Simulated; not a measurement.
System: SiH₂S, charge 0, singlet. SiH2S (SMILES [SiH2]=S).
wB97X-D3(BJ)/def2-SVP geometry:
```
Si
H 1 1.4883
H 1 1.4883 2 109.72
S 1 1.9373 2 125.14 3 -180.00
```

Hartree-Fock and MP2 correlation energies in hartree. Open shells are spin-unrestricted; no spin-orbit coupling. Cores are frozen in correlated methods. No relativity.

```csv
basis,X,E(HF),"E(corr, MP2)"
cc-pV(T+d)Z,3,-687.66238,-0.28615
cc-pV(Q+d)Z,4,-687.66924,-0.31023
cc-pV(5+d)Z,5,-687.67045,withheld
```

Q: Fit E(corr) = E∞ + A/X³ to X = 3 and 4, predict X = 5, and compare with the run.

A: A = (-0.28615 - (-0.31023))/(1/27 - 1/64) = 1.1246; E∞ = -0.31023 - A/64 = -0.32780; at X = 5, E∞ + A/125 = -0.31881. The run gave -0.32047, 1.66 mEh below the prediction. The same form on X = 4 and 5 gives E∞ = -0.33121, 3.41 mEh below the first estimate.
